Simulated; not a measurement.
# Molecular dynamics of Cl2GaH5Si

The input (input.yaml):

```yaml
crystal:
  periodic: [false, false, false]
  atoms:
    - { symbol: Ga, position_ang: [-1.177992, 0.494867, -0.174929] }
    - { symbol: H, position_ang: [-1.752672, -0.918361, 0.640748] }
    - { symbol: Cl, position_ang: [-1.737946, 0.413862, -2.250038] }
    - { symbol: Cl, position_ang: [-1.376127, 2.221862, 1.093435] }
    - { symbol: H, position_ang: [-0.562693, -0.881175, 0.515115] }
    - { symbol: Si, position_ang: [1.279153, -0.307458, 0.058458] }
    - { symbol: H, position_ang: [1.816411, -0.273847, 1.462719] }
    - { symbol: H, position_ang: [1.656332, -1.595065, -0.622981] }
    - { symbol: H, position_ang: [1.855533, 0.845413, -0.722526] }
basis:
  gaussian: { orbitals: def2-SVP }
hamiltonian:
  xc: pbe
  dispersion: d4
md:
  timestep: 0.5
  n_steps: 200
  ensemble: nve
  temperature: 100.0
  initial_velocities: maxwell_boltzmann
  seed: 10818
```

Command:

```bash
$ dft run input.yaml --threads 2 --pin off --max-ram 3072MiB --backend cpu --events-out ev --progress --plain --runs-dir out
```

It starts at the highest image of a converged band, a first-order saddle point between two minima.

Output, in part (step lines, the closing report, with atoms numbered from 0):

```
md step     0: t =     0.00 fs  T =   100.0 K  F+E_penalty+E_count = -85343.60593832 eV  E_kin = 0.090482 eV  conserved = -85343.51545632 eV  (26 SCF iters)
md step     1: t =     0.50 fs  T =    99.2 K  F+E_penalty+E_count = -85343.60521321 eV  E_kin = 0.089764 eV  conserved = -85343.51544961 eV  (31 SCF iters)
md step     2: t =     1.00 fs  T =    96.1 K  F+E_penalty+E_count = -85343.60242612 eV  E_kin = 0.086996 eV  conserved = -85343.51542974 eV  (30 SCF iters)
md step     3: t =     1.50 fs  T =    91.2 K  F+E_penalty+E_count = -85343.59788388 eV  E_kin = 0.082484 eV  conserved = -85343.51539990 eV  (31 SCF iters)
md step     4: t =     2.00 fs  T =    84.8 K  F+E_penalty+E_count = -85343.59205362 eV  E_kin = 0.076690 eV  conserved = -85343.51536368 eV  (31 SCF iters)
md step     5: t =     2.50 fs  T =    77.6 K  F+E_penalty+E_count = -85343.58550482 eV  E_kin = 0.070179 eV  conserved = -85343.51532561 eV  (31 SCF iters)
md step     6: t =     3.00 fs  T =    70.2 K  F+E_penalty+E_count = -85343.57883857 eV  E_kin = 0.063549 eV  conserved = -85343.51528997 eV  (30 SCF iters)
md step     7: t =     3.50 fs  T =    63.4 K  F+E_penalty+E_count = -85343.57261744 eV  E_kin = 0.057357 eV  conserved = -85343.51526060 eV  (30 SCF iters)
[... lines left out ...]
Total energy: -85344.92430975 eV, -3136.3681195160 hartree
Atom 0 at    -0.718112     0.810926    -0.381472 Å, force     0.933678    -0.954731     0.051326 eV/Å
Atom 1 at    -7.136275    -5.762204     3.529315 Å, force     1.407130     0.545287    -0.937811 eV/Å
Atom 2 at    -2.079297     0.385911    -1.995968 Å, force     0.019007    -0.087948    -0.344104 eV/Å
Atom 3 at    -1.738687     2.042625     1.014797 Å, force    -0.176329     0.539726     0.559891 eV/Å
Atom 4 at    -6.476983    -5.506552     3.089783 Å, force    -1.407136    -0.545220     0.937762 eV/Å
Atom 5 at     1.426791    -0.445250     0.124861 Å, force    -0.594790     0.106962     0.284330 eV/Å
Atom 6 at     1.446239    -0.812921     1.594753 Å, force    -0.091807     0.341419    -0.052115 eV/Å
Atom 7 at     1.322653    -1.815540    -0.498239 Å, force     0.145673     0.236379    -0.352858 eV/Å
Atom 8 at     2.689667     0.338183    -0.175844 Å, force    -0.235426    -0.181875    -0.146420 eV/Å
Dipole moment:     0.506813    -0.125464     0.022709 e Å
```

The steps, from the saved trajectory:

| time (fs) | T (K) | potential energy less start (eV) | conserved less start (meV/atom) |
| --- | --- | --- | --- |
| 0.0 | 100 | 0.000 | 0.00 |
| 3.0 | 70 | 0.027 | 0.02 |
| 6.0 | 49 | 0.046 | 0.02 |
| 9.0 | 78 | 0.020 | 0.03 |
| 12.0 | 178 | -0.070 | 0.01 |
| 15.0 | 323 | -0.201 | 0.08 |
| 18.0 | 741 | -0.580 | -0.09 |
| 21.0 | 1052 | -0.861 | 0.00 |
| 24.0 | 1258 | -1.047 | 0.04 |
| 27.0 | 1387 | -1.165 | -0.09 |
| 30.0 | 1430 | -1.203 | -0.03 |
| 33.0 | 1436 | -1.208 | 0.13 |
| 36.0 | 1486 | -1.254 | 0.03 |
| 39.0 | 1556 | -1.319 | -0.20 |
| 42.0 | 1519 | -1.285 | -0.15 |
| 45.0 | 1453 | -1.223 | 0.08 |
| 48.0 | 1473 | -1.242 | 0.02 |
| 51.0 | 1534 | -1.298 | -0.11 |
| 54.0 | 1568 | -1.329 | -0.08 |
| 57.0 | 1539 | -1.302 | 0.07 |
| 60.0 | 1531 | -1.294 | 0.07 |
| 63.0 | 1573 | -1.334 | -0.18 |
| 66.0 | 1577 | -1.338 | -0.19 |
| 69.0 | 1564 | -1.324 | 0.04 |
| 72.0 | 1591 | -1.347 | 0.14 |
| 75.0 | 1667 | -1.418 | -0.02 |
| 78.0 | 1716 | -1.464 | -0.18 |
| 81.0 | 1669 | -1.421 | -0.10 |
| 84.0 | 1617 | -1.372 | 0.09 |
| 87.0 | 1656 | -1.408 | -0.03 |
| 90.0 | 1721 | -1.468 | -0.14 |
| 93.0 | 1722 | -1.468 | -0.07 |
| 96.0 | 1647 | -1.399 | 0.09 |
| 99.0 | 1584 | -1.342 | 0.06 |

The run went to its last step. The conserved energy stayed within 0.21 meV per atom of its start (net change 0.067 meV per atom), so the integration is sound. The kinetic energy rose, since the run started high on the potential surface and went downhill. It ends in pieces (Cl2GaH3Si + H2), so much of that is their flight and rotation, not heat. A run of 0.1 ps of so small a system gives no equilibrium averages. The orbitals stay closed-shell, which can raise the energy where a bond breaks towards radicals; this wasn't checked here.

Between its relaxed ends the band would form Ga1–Si6, H2–H5 and break Ga1–H2, H5–Si6. These pairs go: Ga1–Si6 2.60 → 2.54 Å, H2–H5 1.20 → 0.83 Å, Ga1–H2 1.73 → 9.98 Å, H5–Si6 1.98 → 9.84 Å. In the last frame they stand as after the step (other bonds may differ from the relaxed reactants and products). Also parted: Ga1–H5 1.66 → 9.23 Å. It ends as Cl2GaH3Si + H2. Pairs count as bonded within 1.25 times the sum of covalent radii (0.12 Å more for H–H).

Last frame:

```xyz
9
Properties=species:S:1:pos:R:3
Ga -0.718 0.811 -0.382
H -7.136 -5.762 3.529
Cl -2.079 0.386 -1.996
Cl -1.739 2.043 1.015
H -6.477 -5.507 3.090
Si 1.427 -0.445 0.125
H 1.446 -0.813 1.595
H 1.323 -1.815 -0.498
H 2.690 0.338 -0.176
```

Run time: 3.4 min on 2 threads of Intel(R) Xeon(R) 6975P-C (Granite Rapids), with other jobs on the host, peak memory 0.18 GiB.
